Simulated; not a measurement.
Basis sets compared for Rh2(CO)8 bridged (Rh2C8O8). Charge 0, multiplicity 1. Geometry PBE-D4/def2-SVP. The program on 2 threads of AMD EPYC 7R13 on a shared host and a share (18 GiB) of an NVIDIA H100 80GB HBM3; times are rough, and most runs start from earlier orbitals.

```tsv
atom	x (Å)	y (Å)	z (Å)
C1	0.743	0.105	-2.695
C2	-1.892	-0.663	-1.948
C3	-1.084	2.315	-1.464
C4	1.186	1.001	-0.059
C5	-0.425	-2.184	1.695
C6	0.649	0.520	2.826
C7	2.212	-1.424	0.947
C8	-1.379	0.260	0.665
O9	1.446	-0.083	-3.590
O10	-2.736	-1.304	-2.404
O11	-1.462	3.377	-1.713
O12	2.098	1.743	-0.117
O13	-0.950	-3.154	2.033
O14	0.782	1.052	3.841
O15	3.235	-1.948	0.844
O16	-2.432	0.434	1.163
Rh17	-0.481	0.479	-1.213
Rh18	0.488	-0.527	1.190
```

In the def2 sets Rh takes a core potential; there is no spin–orbit coupling. Single mean-field runs in def2-TZVP are fitted with def2-universal-jkfit. The restricted singlet is unstable towards broken spin symmetry in Hartree–Fock (as tested in another run); at PBE-D4/def2-SVP, PBE-D4/def2-TZVP, PBE0-D4/def2-SVP, PBE0-D4/def2-TZVP this wasn't settled. No other spin state of charge 0 was run.

Binding counts from free atoms (C triplet, O triplet, Rh quartet) in the same basis, without a counterpoise term.

```json
{"level": "PBE-D4/def2-SVP", "functions": "286", "energy (Eh)": "-1126.4326", "HOMO (eV)": "-5.80", "LUMO (eV)": "-2.80", "binding per atom (eV)": "6.29", "wall time": "13 s"}
{"level": "PBE0-D4/def2-SVP", "functions": "286", "energy (Eh)": "-1126.2404", "HOMO (eV)": "-6.88", "LUMO (eV)": "-1.89", "binding per atom (eV)": "5.83", "wall time": "13 s"}
```

Problem. Estimate the rows for PBE-D4/def2-TZVP (with forces), PBE0-D4/def2-TZVP.

Solution. 
```tsv
level	functions	energy (Eh)	HOMO (eV)	LUMO (eV)	binding per atom (eV)	wall time
PBE-D4/def2-TZVP (with forces)	576	-1127.5430	-5.95	-2.99	6.19	16 s
PBE0-D4/def2-TZVP	576	-1127.3520	-6.96	-2.02	5.75	19 s
```
